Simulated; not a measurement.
Coulomb parameter of the 6d shell of the hassium ion Hs3+ in the model configuration [Rn] 5f14 6d3.5 7s1.5, as a second difference U = [E(n + 0.5) + E(n - 0.5) - 2 E(n)] / (0.5)^2 with all orbitals relaxed. "Bare": the charge of the atom changes with n. "Screened": the 7s shell takes up the change at fixed total charge, which measures U(6d,6d) + U(7s,7s) - 2 U(6d,7s). Method: scalar-relativistic Kohn-Sham, PBE, spin-unpolarised, spherical densities, point nucleus; computed with a radial shooting solver on a logarithmic mesh with Libxc functionals. Estimate both.

Answer. U(bare) = 11.520 eV, U(screened by 7s) = 0.485 eV, against the Slater integral F0(6d,6d) = 13.690 eV with frozen orbitals.

Cost: 5 timed runs behind this took 0.29 s of wall time each, on one thread (processor not recorded).
